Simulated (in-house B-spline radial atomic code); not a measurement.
Ionisation energies with and without relativity, with size and susceptibility from the Dirac run. Dirac energy differences include first-order Breit, QED and recoil terms. NIST's values go from ground level to ground level; the uncertainty of those that are theory runs from under 0.1 % in few-electron ions to several per cent in heavy many-electron ones. Computed with a B-spline radial code for spherical atoms: non-relativistic Hartree-Fock and Dirac-Hartree-Fock, averages of the configuration (point nuclei without relativity, finite nuclei with it).

```json
{"ion": "Ta3+", "configuration": "[Xe] 4f14 5d2", "configuration after": "[Xe] 4f14 5d1", "ionisation non-relativistic (eV)": "35.07", "ionisation Dirac Breit and QED (eV)": "33.99", "tabulated value (eV)": "35", "tabulated kind": "tabulated theory", "radius at density 0.001 (bohr)": "3.386", "diamagnetic susceptibility (10⁻⁶ cm³/mol)": "-27.567"}
{"ion": "W3+", "configuration": "[Xe] 4f14 5d3", "configuration after": "[Xe] 4f14 5d2", "ionisation non-relativistic (eV)": "37.14", "ionisation Dirac Breit and QED (eV)": "36.00", "tabulated value (eV)": "38.2", "tabulated kind": "semi-empirical", "radius at density 0.001 (bohr)": "3.415", "diamagnetic susceptibility (10⁻⁶ cm³/mol)": "-28.32"}
{"ion": "Re3+", "configuration": "[Xe] 4f14 5d4", "configuration after": "[Xe] 4f14 5d3", "ionisation non-relativistic (eV)": "39.22", "ionisation Dirac Breit and QED (eV)": "38.02", "tabulated value (eV)": "39.1", "tabulated kind": "tabulated theory", "radius at density 0.001 (bohr)": "3.407", "diamagnetic susceptibility (10⁻⁶ cm³/mol)": "-28.841"}
{"ion": "Os3+", "configuration": "[Xe] 4f14 5d5", "configuration after": "[Xe] 4f14 5d4", "ionisation non-relativistic (eV)": "41.29", "ionisation Dirac Breit and QED (eV)": "40.04", "tabulated value (eV)": "41", "tabulated kind": "tabulated theory", "radius at density 0.001 (bohr)": "3.381", "diamagnetic susceptibility (10⁻⁶ cm³/mol)": "-29.189"}
{"ion": "Ir3+", "configuration": "[Xe] 4f14 5d6", "configuration after": "[Xe] 4f14 5d5", "ionisation non-relativistic (eV)": "43.37", "ionisation Dirac Breit and QED (eV)": "42.05", "tabulated value (eV)": "40", "tabulated kind": "tabulated theory", "radius at density 0.001 (bohr)": "3.345", "diamagnetic susceptibility (10⁻⁶ cm³/mol)": "-29.404"}
{"ion": "Pt3+", "configuration": "[Xe] 4f14 5d7", "configuration after": "[Xe] 4f14 5d6", "ionisation non-relativistic (eV)": "?", "ionisation Dirac Breit and QED (eV)": "?", "tabulated value (eV)": "?", "tabulated kind": "tabulated theory", "radius at density 0.001 (bohr)": "?", "diamagnetic susceptibility (10⁻⁶ cm³/mol)": "?"}
{"ion": "Au3+", "configuration": "[Xe] 4f14 5d8", "configuration after": "[Xe] 4f14 5d7", "ionisation non-relativistic (eV)": "47.55", "ionisation Dirac Breit and QED (eV)": "46.11", "tabulated value (eV)": "45", "tabulated kind": "tabulated theory", "radius at density 0.001 (bohr)": "3.26", "diamagnetic susceptibility (10⁻⁶ cm³/mol)": "-29.548"}
{"ion": "Hg3+", "configuration": "[Xe] 4f14 5d9", "configuration after": "[Xe] 4f14 5d8", "ionisation non-relativistic (eV)": "49.65", "ionisation Dirac Breit and QED (eV)": "48.15", "tabulated value (eV)": "48.55", "tabulated kind": "measured", "radius at density 0.001 (bohr)": "3.215", "diamagnetic susceptibility (10⁻⁶ cm³/mol)": "-29.517"}
{"ion": "Tl3+", "configuration": "[Xe] 4f14 5d10", "configuration after": "[Xe] 4f14 5d9", "ionisation non-relativistic (eV)": "51.77", "ionisation Dirac Breit and QED (eV)": "50.20", "tabulated value (eV)": "51.14", "tabulated kind": "measured", "radius at density 0.001 (bohr)": "3.17", "diamagnetic susceptibility (10⁻⁶ cm³/mol)": "-29.436"}
{"ion": "Pb3+", "configuration": "[Xe] 4f14 5d10 6s1", "configuration after": "[Xe] 4f14 5d10", "ionisation non-relativistic (eV)": "?", "ionisation Dirac Breit and QED (eV)": "?", "tabulated value (eV)": "?", "tabulated kind": "measured", "radius at density 0.001 (bohr)": "?", "diamagnetic susceptibility (10⁻⁶ cm³/mol)": "?"}
{"ion": "Bi3+", "configuration": "[Xe] 4f14 5d10 6s2", "configuration after": "[Xe] 4f14 5d10 6s1", "ionisation non-relativistic (eV)": "37.78", "ionisation Dirac Breit and QED (eV)": "42.56", "tabulated value (eV)": "45.37", "tabulated kind": "measured", "radius at density 0.001 (bohr)": "3.501", "diamagnetic susceptibility (10⁻⁶ cm³/mol)": "-32.711"}
{"ion": "Po3+", "configuration": "[Xe] 4f14 5d10 6s2 6p1", "configuration after": "[Xe] 4f14 5d10 6s2", "ionisation non-relativistic (eV)": "?", "ionisation Dirac Breit and QED (eV)": "?", "tabulated value (eV)": "?", "tabulated kind": "tabulated theory", "radius at density 0.001 (bohr)": "?", "diamagnetic susceptibility (10⁻⁶ cm³/mol)": "?"}
{"ion": "At3+", "configuration": "[Xe] 4f14 5d10 6s2 6p2", "configuration after": "[Xe] 4f14 5d10 6s2 6p1", "ionisation non-relativistic (eV)": "35.74", "ionisation Dirac Breit and QED (eV)": "36.67", "tabulated value (eV)": "39.65", "tabulated kind": "semi-empirical", "radius at density 0.001 (bohr)": "3.791", "diamagnetic susceptibility (10⁻⁶ cm³/mol)": "-37.221"}
```

Fill in the row of Pt3+.

ionisation non-relativistic (eV): 45.46; ionisation Dirac Breit and QED (eV): 44.08; tabulated value (eV): 43; radius at density 0.001 (bohr): 3.304; diamagnetic susceptibility (10⁻⁶ cm³/mol): -29.516.

Fill in the row of Pb3+.

ionisation non-relativistic (eV): 35.88; ionisation Dirac Breit and QED (eV): 40.51; tabulated value (eV): 42.33256; radius at density 0.001 (bohr): 3.402; diamagnetic susceptibility (10⁻⁶ cm³/mol): -31.236.

Fill in the row of Po3+.

ionisation non-relativistic (eV): 33.46; ionisation Dirac Breit and QED (eV): 34.32; tabulated value (eV): 36; radius at density 0.001 (bohr): 3.715; diamagnetic susceptibility (10⁻⁶ cm³/mol): -35.267.

Run times: 52 timed runs behind this took 0.08 to 2.8 s of wall time each (median 0.75 s), on one thread (processor not recorded).
